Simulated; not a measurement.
PBE against CCSD(T) for bromine monochloride. Each level is taken at its own relaxed geometries (where no basis is named, def2-TZVP; correlated levels with the program's default frozen cores; DFT functionals carry a dispersion term only where D3 is named; B3LYP without a tag has the VWN-RPA local term).

The structure compared is the lowest at CCSD(T) among those that both levels reach and that pass the checks made (modes over 15 cm⁻¹, clear bonding, no singlet with degenerate open orbitals and, where defined, T1 under 0.022 for singlets or 0.03 for open shells and <S²> within 0.1 of the pure value). Its geometry at CCSD(T):

```xyz
2

Cl     1.0775     0.0000    -0.0068
Br    -1.0775     0.0000     0.0068
```
Charge 0, spin multiplicity 1.

| quantity | BLYP/6-31G* | B3LYP/6-31G* | PBE | r2SCAN | r2SCANh | PBE0 | CAM-B3LYP | CCSD(T) |
|---|---|---|---|---|---|---|---|---|
| mean Br–Cl bond of the singlet (Å) | 2.219 | 2.185 | … | 2.147 | 2.139 | 2.133 | 2.143 | 2.155 |
| highest mode of the singlet (cm⁻¹) | 392 | 422 | … | 440 | 449 | 457 | 452 | 435 |

Question: Estimate the withheld PBE values from the levels shown.

Answer: 
- mean Br–Cl bond of the singlet (Å), PBE: 2.161
- highest mode of the singlet (cm⁻¹), PBE: 427

PBE − CCSD(T): mean Br–Cl bond of the singlet (Å) +0.006; highest mode of the singlet (cm⁻¹) -8.

Singlets are restricted at CCSD(T). Singlets are unrestricted at BLYP/6-31G*, B3LYP/6-31G*, PBE, r2SCAN, r2SCANh, PBE0, CAM-B3LYP. CCSD(T) started from a stationary point reached with r2SCANh/def2-TZVP. Multiplicity 3 is left out (T1 = 0.032 at CCSD(T)). Multiplicity 5 is left out (unconverged or unlike at the two levels, or too high above the lowest end found). 

CCSD(T) is a level with limits of its own, so these are differences from it and not errors. Atoms up to krypton are treated without relativity. Differences are taken before rounding.
Bonds are judged by distance (1.2 times the sum of covalent radii, 1.32 for bridging hydrogen, 1.5 where pieces are held stiffly; atoms across a flat four-ring of two O, N, S or halogen bridges, and doubly bridged s-block atoms, are not joined).
